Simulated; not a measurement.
A set of 12 reactions (group exchange), with CCSD(T)/CBS values in kJ/mol:

| reaction | ΔE |
| --- | --- |
| `CCCCCCCBr` + `[CH3][GeH3]` → `[GeH3][CH2]CBr` + `CCCCCC` | 11.7 |
| `C=[CH][GeH3]` + `[AlH2][CH2][SiH3]` → `C=[CH][AlH][CH2][SiH3]` + GeH₄ | -24.4 |
| `B[SiH](N)[SiH2]F` + `BC[SiH3]` → `F[SiH2]BC[SiH3]` + `B[SiH2]N` | 14.0 |
| `FCC([SiH3])Br` + BH₃ → `BC([SiH3])Br` + `CF` | -52.0 |
| `CBN(C)C` + SiH₄ → `CN(C)B[SiH3]` + CH₄ | 7.4 |
| `FC[CH](Cl)[GeH3]` + `CSBO` → `CSB(O)CF` + `Cl[CH2][GeH3]` | -16.2 |
| `[AlH2][CH2]CBr` + `C1[SiH2][SiH2]1` → `[AlH2][SiH]1C[SiH2]1` + `CCBr` | -63.2 |
| `[NH2][GaH][NH2]` + `CC=N` → `N=C[CH2][GaH][NH2]` + NH₃ | 41.8 |
| `C=C[SiH](F)O[SiH3]` + SiH₄ → `F[SiH]([SiH3])O[SiH3]` + `C=C` | 23.5 |
| `FB([SiH3])Br` + `C[SiH3]` → `FB([SiH3])C[SiH3]` + HBr | 69.4 |
| `C[CH2][AlH][I]` + CH₄ → `[CH3][AlH][I]` + `CC` | -6.2 |
| `[OH][AlH][CH2]S` + `C#CS` → `[OH][AlH][C]#CS` + CH₃SH | -73.0 |

Gas-phase electronic energies from the program, PBE0-D4/def2-TZVP geometries. CCSD(T)/CBS is the MP2 limit (def2-TZVPP, def2-QZVPP) plus CCSD(T) − MP2 in def2-TZVPP, frozen cores. This one scheme is used for every species. DFT in def2-TZVPP. B3LYP here is the variant with VWN-RPA as its local correlation; programs differ in this. def2 core potentials past Kr. For Br, Ga, Ge, I outer-core shells are correlated without core-valence functions, which leaves a few kJ/mol of doubt a bond. Scalar relativity is left out up to krypton. Each species was taken in one conformer, which may not be the lowest.

Problem. Give the mean, mean absolute and largest difference (level minus CCSD(T)/CBS, kJ/mol) for: r2SCAN-D4, PBE0-D4, ωB97X-V, ωB97M-V, B2PLYP, r2SCAN, PBE0, B3LYP, HF/def2-TZVPP, MP2/def2-TZVPP, SCS-MP2/def2-TZVPP, CCSD(T)/def2-TZVPP, HF/def2-QZVPP, MP2/def2-QZVPP. (An estimate is asked.)

Solution. The calculation gave: 
```json
{"level": "r2SCAN-D4", "mean": "-2.7", "mean absolute": "3.6", "largest": "-7.5"}
{"level": "PBE0-D4", "mean": "-3.5", "mean absolute": "4.4", "largest": "-10.9"}
{"level": "ωB97X-V", "mean": "0.9", "mean absolute": "2.5", "largest": "10.4"}
{"level": "ωB97M-V", "mean": "0.6", "mean absolute": "2.6", "largest": "5.9"}
{"level": "B2PLYP", "mean": "0.4", "mean absolute": "2.9", "largest": "7.8"}
{"level": "r2SCAN", "mean": "-2.5", "mean absolute": "3.6", "largest": "-8.0"}
{"level": "PBE0", "mean": "-3.0", "mean absolute": "3.8", "largest": "-9.0"}
{"level": "B3LYP", "mean": "-0.5", "mean absolute": "4.2", "largest": "10.5"}
{"level": "HF/def2-TZVPP", "mean": "5.4", "mean absolute": "9.7", "largest": "35.7"}
{"level": "MP2/def2-TZVPP", "mean": "1.5", "mean absolute": "2.4", "largest": "8.5"}
{"level": "SCS-MP2/def2-TZVPP", "mean": "2.3", "mean absolute": "3.7", "largest": "9.1"}
{"level": "CCSD(T)/def2-TZVPP", "mean": "-0.1", "mean absolute": "1.2", "largest": "-2.7"}
{"level": "HF/def2-QZVPP", "mean": "5.4", "mean absolute": "9.8", "largest": "36.8"}
{"level": "MP2/def2-QZVPP", "mean": "1.6", "mean absolute": "2.1", "largest": "7.2"}
```

The largest T1 diagnostic in the set is 0.015, for `[AlH2][SiH]1C[SiH2]1` (customary mark 0.02).

CCSD(T)/CBS is a level of theory with its own doubt, and the functionals carry their triple-zeta basis error, so these figures describe this set and don't rank the functionals.

Wall-clock times of runs on species here (2 to 23 atoms): PBE0-D4/def2-TZVPP single point (46 runs), 0.25 to 11 s each on 2 to 4 threads, plus one NVIDIA H100 GPU for 3 of the runs; B97M-V/def2-TZVPP single point (33 runs), 0.9 to 21 s each on 2 to 4 threads, plus one NVIDIA H100 GPU for 2 of the runs; wB97M-V/def2-TZVPP single point (46 runs), 0.9 to 31 s each on 2 to 4 threads, plus one NVIDIA H100 GPU for 3 of the runs; CCSD(T)/def2-QZVPP single point (12 runs), 4.6 s to 4.8 min each on 2 to 4 threads, plus one NVIDIA H100 GPU for 2 of the runs; MP2/def2-QZVPP single point (33 runs), 4.8 to 61 s each on 2 to 4 threads, plus one NVIDIA H100 GPU for 7 of the runs; PBE0-D4/def2-TZVP vibrational analysis (32 runs), 1.7 s to 6.6 min each on 2 to 4 threads, plus one NVIDIA H100 GPU for 2 of the runs. They ran on various AMD EPYC, Arm Neoverse and Intel Xeon processors (where recorded). Some hosts and some GPUs were shared with other jobs. The program was a development build.
